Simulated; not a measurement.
Geometry optimisation, RKS B3LYP-D4/6-31G.

Input:

```yaml
crystal:
  periodic: [false, false, false]
  atoms:
    - { symbol: C, position_ang: [-0.3285, -2.476, 0.2238] }
    - { symbol: C, position_ang: [0.1603, -1.2653, 0.5964] }
    - { symbol: Si, position_ang: [1.7128, -1.1791, 1.5938] }
    - { symbol: O, position_ang: [-0.4559, -0.0657, 0.3569] }
    - { symbol: Si, position_ang: [-0.1843, 0.8248, -1.0215] }
    - { symbol: Si, position_ang: [-1.5382, 2.7197, -1.0735] }
    - { symbol: H, position_ang: [0.1187, -3.3872, 0.4195] }
    - { symbol: H, position_ang: [-1.2855, -2.4379, -0.3262] }
    - { symbol: H, position_ang: [2.49088, -2.49352, 1.57149] }
    - { symbol: H, position_ang: [1.4198, -0.84496, 3.01799] }
    - { symbol: H, position_ang: [2.64294, -0.11135, 1.06288] }
    - { symbol: H, position_ang: [-0.3815, 0.0081, -2.2037] }
    - { symbol: H, position_ang: [1.1989, 1.2602, -0.9868] }
    - { symbol: H, position_ang: [-1.3517, 3.5754, 0.1428] }
    - { symbol: H, position_ang: [-1.2364, 3.5079, -2.2746] }
    - { symbol: H, position_ang: [-2.9714, 2.3621, -1.1095] }
basis:
  gaussian: { orbitals: "6-31G" }
hamiltonian:
  xc: b3lyp
  dispersion: d4
relax:
  f_tol: 0.015
  max_steps: 40
```

Run as:

```bash
$ dft run input.yaml --threads 1 --pin off --max-ram 2048MiB --backend cpu --events-out ev --progress --plain --runs-dir out
```

Where does it end, and by what steps?

It converged. The force dipped under the threshold on the way, but the program's further checks kept it going. Limits of this set-up: no polarisation functions. After 27 steps the energy has fallen by 0.584 eV; H13 moved furthest, 1.99 Å.

```
step  energy less start (eV)  largest force component (eV/Å)  accepted
   0                  0.0000                           3.374       yes
   1                 -0.3523                           1.110       yes
   2                 -0.4080                           0.629       yes
   3                 -0.4446                           0.330       yes
   4                 -0.4618                           0.137       yes
   5                 -0.4724                           0.073       yes
   6                 -0.4766                           0.202       yes
   7                 -0.4824                           0.144       yes
   8                 -0.4905                           0.171       yes
   9                 -0.5023                           0.149       yes
  10                 -0.5029                           0.282       yes
  11                 -0.5185                           0.166       yes
  12                 -0.5363                           0.089       yes
  13                 -0.5460                           0.256       yes
  14                 -0.5514                           0.243       yes
  15                 -0.5589                           0.183       yes
  16                 -0.5692                           0.024       yes
  17                 -0.5696                           0.191       yes
  18                 -0.5668                           0.264        no
  19                 -0.5776                           0.067       yes
  20                 -0.5803                           0.007       yes
  21                 -0.5821                           0.041       yes
  22                 -0.5828                           0.043       yes
  23                 -0.5835                           0.034       yes
  24                 -0.5838                           0.021       yes
  25                 -0.5839                           0.030       yes
  26                 -0.5840                           0.019       yes
  27                 -0.5840                           0.009       yes
```

```xyz
16
Properties=species:S:1:pos:R:3
C 0.540 -2.243 -0.407
C 0.560 -1.196 0.431
Si 1.306 -1.203 2.187
O 0.034 0.066 0.145
Si -0.745 0.594 -1.347
Si -1.291 2.839 -0.900
H 0.970 -3.192 -0.111
H 0.104 -2.202 -1.403
H 1.875 -2.562 2.479
H 0.244 -0.878 3.195
H 2.393 -0.173 2.284
H -1.952 -0.265 -1.625
H 0.209 0.432 -2.502
H -0.046 3.623 -0.605
H -1.968 3.437 -2.102
H -2.223 2.920 0.272
```

Whether the end is a true minimum wasn't checked by a vibrational analysis.

The run took 3.6 min on 1 thread of Arm Neoverse V1, with other jobs on the host, peak memory 0.23 GiB.
